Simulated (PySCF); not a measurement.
# Exercise with solution: oscillator strength and radiative lifetime

Al(H)2(Me)(AsH3) (CH8AlAs), SMILES [AsH3].[CH3][AlH2] (of its parts, which are bonded in the computed structure), neutral, multiplicity 1.

Geometry: PBE0-D3(BJ)/def2-SVP.

TDA-B3LYP/def2-SVPD (PySCF) puts the first singlet state with f over 0.02 at 6.02 eV (vertical), with the transition dipole (0.293, 0.492, 0.000) in atomic units.

Question: Find the oscillator strength, the wavelength and the radiative lifetime that this transition would have in vacuum if emission retraced absorption.

Answer: 
|μ|² = 0.3279 au, so |μ| = 1.46 D. ΔE = 6.02/27.211 = 0.2212 hartree. f = (2/3) ΔE |μ|² = 0.048 (the program prints 0.048).
λ = 1239.84/6.02 = 206 nm; ν = 48555 cm⁻¹.
Einstein's coefficient A = 0.6670 ν² f s⁻¹ (ν in cm⁻¹) = 7.6e7 s⁻¹, so τ = 1/A = 13 ns. This state is S3; the lower singlets have f = 0.009, 0.001. The figure is the radiative limit of this one transition; relaxation, internal conversion, crossing to triplets and a medium change what is measured.
